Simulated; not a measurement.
Results of a calculation; reference values are marked as such.
Q: The mean radii <r> (bohr) of the occupied orbitals of an atom or ion are listed with their occupations. Level of theory: scalar-relativistic Kohn-Sham, MS2 meta-GGA, spin-unpolarised, spherical densities, finite nucleus; meta-GGA in the generalised Kohn-Sham scheme; Fermi nuclear charge, rms radius of each element as measured or else 0.836 A^(1/3) + 0.57 fm (a radial shooting solver on a logarithmic mesh with Libxc functionals).

| orbital | occ. | <r> |
|---|---|---|
| 1s | 2 | 0.01219 |
| 2s | 2 | 0.05112 |
| 2p | 6 | 0.04872 |
| 3s | 2 | 0.1321 |
| 3p | 6 | 0.1382 |
| 3d | 10 | 0.1263 |
| 4s | 2 | 0.2839 |
| 4p | 6 | 0.3090 |
| 4d | 10 | 0.3195 |
| 4f | 14 | 0.3100 |
| 5s | 2 | 0.5778 |
| 5p | 6 | 0.6527 |
| 5d | 10 | 0.7498 |
| 6s | 1 | 1.217 |
| 6p | 6 | 1.454 |
| 5f | 8 | 0.9970 |

Name the element and its charge.

A: Z = 99, einsteinium, charge +6: Es6+ in [Xe] 4f14 5d10 5f8 6s1 6p6. The 1s radius gives Z: for a bare nucleus <r> = (2 gamma + 1)/(2Z) with gamma = sqrt(1 - (Z/c)^2), 0.01203 bohr for Z = 99, and screening makes it slightly larger (0.01219 here). The occupations add up to 93, and the charge is Z minus that.

Cost: the run behind this took 0.16 s on one thread (processor not recorded).
